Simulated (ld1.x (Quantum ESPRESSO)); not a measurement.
# scandium (Sc): excitation energies, all-electron against TM

```json
{
  "Element": "Sc",
  "Generator": "ld1.x (Quantum ESPRESSO) 7.5",
  "Type": "norm-conserving Troullier–Martins (Kleinman–Bylander form)",
  "Functional": "PBE",
  "Relativity": "scalar-relativistic",
  "Frozen core": "[Ne]",
  "Valence charge": "11",
  "Reference configuration": "3s2 3p6 3d2 4s1 4p0",
  "Partial waves": "3s (bound): rc 1.35 bohr; 3p (bound): rc 1.40 bohr; 3d (bound): rc 1.70 bohr",
  "Local potential": "the d channel",
  "Core correction": "a·sin(br)/r model core, default radius (core density twice the valence density)"
}
```

Occupied shells without a wave of their own: 4s. They enter only through the test configuration that unscreens the potential, and ld1.x also counts them in the model core charge.

Energies are relative to the spin-unpolarised reference configuration 3s2 3p6 3d2 4s1 4p0; without spin polarisation the order of configurations can differ from experiment.

ld1.x takes every shell without a wave as core, so the model core holds the 4s electrons as well and exchange and correlation see them twice. This cancels in the reference configuration, but the file is broken for other ones, and its errors say nothing about a proper core correction.

| valence configuration | charge | ΔE all-electron (eV) | error AE − PS (meV) |
| --- | --- | --- | --- |
| 3s2 3p6 3d1 4s2 4p0 | 0 | -1.668 | +77 |
| 3s2 3p6 3d1 4s1 4p0 | +1 | 5.229 | -36 |
| 3s2 3p6 3d1 4s0 4p0 | +2 | 17.997 | -478 |
| 3s2 3p6 3d1.5 4s1.5 4p0 | 0 | -0.988 | +32 |
| 3s2 3p6 3d1 4s0 4p2 | 0 | 4.006 | -210 |
| 3s2 3p6 3d0 4s2 4p1 | 0 | 1.797 | +141 |
| 3s2 3p6 3d1 4s1 4p1 | 0 | 1.111 | -35 |

Time and hardware: the run behind this took 2 s of wall time on one thread (processor not recorded).
